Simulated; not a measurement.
Program: an electronic-structure code. Geometries: PBE0-D4/def2-TZVP. ΔE: electronic, gas phase. CCSD(T)/CBS adds triple-zeta CCSD(T) − MP2 to the extrapolated MP2 energy (def2 sets, frozen cores). Functionals use def2-TZVPP. B3LYP here is the variant with VWN-RPA as its local correlation; programs differ in this. One conformer a species, not always the lowest.

Consider the redistribution: `N[SiH2]N[SiH](N)Cl` + `[AlH2][CH2]Cl` → `N[SiH](Cl)Cl` + `N[SiH2]N[CH2][AlH2]`.

`N[SiH2]N[SiH](N)Cl`:

Z-matrix (Å, degrees):
```
Si
N 1 1.724
N 1 1.727 2 110.2
H 1 1.490 2 104.4 3 123.8
H 1 1.484 2 113.8 3 -116.8
Si 2 1.712 1 127.8 3 55.4
H 2 1.009 1 115.5 3 -118.3
H 3 1.009 1 117.8 2 -154.2
H 3 1.009 1 119.3 2 67.3
N 6 1.691 2 106.4 1 -9.8
Cl 6 2.080 2 106.6 1 -134.5
H 6 1.478 2 115.9 1 111.4
H 10 1.005 6 122.3 2 165.1
H 10 1.010 6 119.7 2 -39.0
```

`[AlH2][CH2]Cl`:

Cartesian coordinates in Å:
```
Al -0.480 -0.992 0.209
C 0.312 0.739 -0.295
Cl 1.179 1.500 1.075
H -0.287 -1.575 1.666
H -1.309 -1.763 -0.905
H -0.443 1.452 -0.635
H 1.028 0.640 -1.115
```

`N[SiH](Cl)Cl`:

Z-matrix (Å, degrees):
```
Si
Cl 1 2.041
Cl 1 2.056 2 107.0
N 1 1.692 2 107.5 3 124.1
H 1 1.472 2 110.9 3 -115.5
H 4 1.007 1 120.6 2 -43.0
H 4 1.008 1 120.1 2 169.5
```

`N[SiH2]N[CH2][AlH2]`:

Z-matrix (Å, degrees):
```
Si
N 1 1.713
N 1 1.712 2 108.2
H 1 1.494 2 103.9 3 125.2
H 1 1.495 2 116.9 3 -116.8
C 2 1.455 1 124.3 3 -159.5
H 2 1.008 1 117.6 3 40.4
H 3 1.006 1 120.4 2 -145.5
H 3 1.006 1 122.0 2 62.9
Al 6 1.962 2 114.4 1 169.6
H 6 1.101 2 109.6 1 49.8
H 6 1.105 2 113.2 1 -65.7
H 10 1.592 6 118.8 2 9.2
H 10 1.589 6 120.5 2 -172.0
```

(1) Is it downhill or uphill in electronic energy at CCSD(T)/CBS, and by how much? (Estimate.)

(2) What do these levels give: r2SCAN-D4, B3LYP-D4, B2PLYP, r2SCAN, B3LYP, MP2/def2-TZVPP, SCS-MP2/def2-TZVPP, CCSD(T)/def2-TZVPP, HF/def2-QZVPP, SCS-MP2/def2-QZVPP, HF/CBS(def2), MP2/CBS(def2)? (An estimate is asked.)

Largest T1 diagnostic among the species: 0.010.

Answers

(1) Computed: Uphill: ΔE = +2.2 kcal/mol.

(2) The program gave: r2SCAN-D4 1.4, B3LYP-D4 2.1, B2PLYP 1.3, r2SCAN 1.1, B3LYP 0.6, MP2/def2-TZVPP 1.9, SCS-MP2/def2-TZVPP 2.0, CCSD(T)/def2-TZVPP 2.3, HF/def2-QZVPP 1.2, SCS-MP2/def2-QZVPP 1.9, HF/CBS(def2) 1.2, MP2/CBS(def2) 1.7 kcal/mol.

The D4 term adds +1.5 kcal/mol with B3LYP and +0.9 kcal/mol with PBE0; it sums over pairs of atoms, weighted by their polarisabilities, and B3LYP, whose exchange is more repulsive, gets the larger term.

Wall times of runs on species here (7 to 14 atoms): PBE0-D4/def2-TZVPP single point (4 runs), 2.7 to 3.4 s each on 2 to 4 threads, plus one NVIDIA H100 GPU for one of the runs; r2SCAN-D4/def2-TZVPP single point (4 runs), 4 to 4.7 s each on 2 to 4 threads, plus one NVIDIA H100 GPU for one of the runs; CCSD(T)/def2-TZVPP single point (4 runs), 4.2 s to 5.9 min each on 2 to 4 threads, plus one NVIDIA H100 GPU for 2 of the runs; PBE0-D4/def2-TZVP vibrational analysis (2 runs), 61 to 90 s each on 2 threads. They ran on various AMD EPYC, Arm Neoverse and Intel Xeon processors. The hosts and some GPUs were shared, and the program was a development build.
